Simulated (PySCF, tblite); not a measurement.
Isomers of [C6H14OP]+ (charge +1). Calculated harmonic vibrations of the isolated species, GFN2-xTB (tblite), most abundant isotopes, no scaling. This tight-binding method is rough: wavenumbers can miss measured ones by several per cent, in bad cases by 10 to 20. Modes of hydrogen on phosphorus can be 10 to 20 % off. One conformer each.

Electronic energies: PBE0/pcSseg-1 single points on the GFN2-xTB geometries (PySCF, gas phase).

```tsv
SMILES	electronic energy, lowest = 0 (kJ/mol)
COC[P@H+](C)C1CC1	148.4
CC[P@@H+](C)CC(C)=O	0.0
CO[C@@H]1C[P@H+](C)[C@H]1C	110.4
CO[C@@H]1CC[PH2+][C@H]1C	92.6
CC[PH+]1CCOCC1	56.3
CCC[PH2+]CC(C)=O	60.4
```

Problem. How do GFN2-xTB zero-point energies change the relative energies?

Solution. 
```csv
SMILES,ZPE (kJ/mol),of it from modes above 1550 cm⁻¹,electronic (kJ/mol),"with ZPE, lowest = 0 (kJ/mol)",lowest mode (cm⁻¹),rings
CC[P@@H+](C)CC(C)=O,482.3,258.7,0.0,0.0,40,0
CC[PH+]1CCOCC1,494.5,246.3,56.3,68.6,20,1
CCC[PH2+]CC(C)=O,483.5,254.3,60.4,61.6,33,0
CO[C@@H]1CC[PH2+][C@H]1C,492.8,244.6,92.6,103.1,91,1
CO[C@@H]1C[P@H+](C)[C@H]1C,486.9,246.7,110.4,115.1,59,1
COC[P@H+](C)C1CC1,484.4,248.2,148.4,150.6,42,1
```

The zero-point energies span 12.2 kJ/mol, from `CC[P@@H+](C)CC(C)=O` to `CC[PH+]1CCOCC1`. The lowest isomer stays, but the order above it changes.

Problem. And how do the electronic energies of GFN2-xTB itself compare?

Solution. `CC[P@@H+](C)CC(C)=O` 2.7; `CC[PH+]1CCOCC1` 0.0; `CCC[PH2+]CC(C)=O` 23.4; `CO[C@@H]1CC[PH2+][C@H]1C` 3.5; `CO[C@@H]1C[P@H+](C)[C@H]1C` 67.8; `COC[P@H+](C)C1CC1` 96.1 kJ/mol, lowest = 0. Against the energies above, taken from the same isomer `CC[P@@H+](C)CC(C)=O`, the largest difference is 91.8 kJ/mol.

Problem. What do entropy and thermal enthalpy add at 298.15 K and 1 bar (rigid rotor, harmonic oscillator, one conformer each)?

Solution. 
```json
{"SMILES": "CC[P@@H+](C)CC(C)=O", "point group": "C1", "symmetry number": "1", "S (J/(mol K))": "449.8", "H − H(0) (kJ/mol)": "33.71", "ZPE + H − H(0) − TS (kJ/mol)": "381.9"}
{"SMILES": "CCC[PH2+]CC(C)=O", "point group": "C1", "symmetry number": "1", "S (J/(mol K))": "438.3", "H − H(0) (kJ/mol)": "31.72", "ZPE + H − H(0) − TS (kJ/mol)": "384.6"}
{"SMILES": "CO[C@@H]1CC[PH2+][C@H]1C", "point group": "C1", "symmetry number": "1", "S (J/(mol K))": "391.9", "H − H(0) (kJ/mol)": "27.62", "ZPE + H − H(0) − TS (kJ/mol)": "403.5"}
{"SMILES": "CO[C@@H]1C[P@H+](C)[C@H]1C", "point group": "C1", "symmetry number": "1", "S (J/(mol K))": "416.9", "H − H(0) (kJ/mol)": "30.57", "ZPE + H − H(0) − TS (kJ/mol)": "393.2"}
{"SMILES": "COC[P@H+](C)C1CC1", "point group": "C1", "symmetry number": "1", "S (J/(mol K))": "442.2", "H − H(0) (kJ/mol)": "32.27", "ZPE + H − H(0) − TS (kJ/mol)": "384.9"}
```

Not tabulated: `CC[PH+]1CCOCC1` (lowest mode only 20 cm⁻¹).

Wall times with 22 atoms in the input, where recorded: PBE0/pcSseg-1 NMR shielding in PySCF (6 runs), 42 s to 2.4 min each. They ran on one thread of Arm Neoverse V1 (where recorded). Each time covers all that its run computed. Some hosts were shared, so the times are rough.
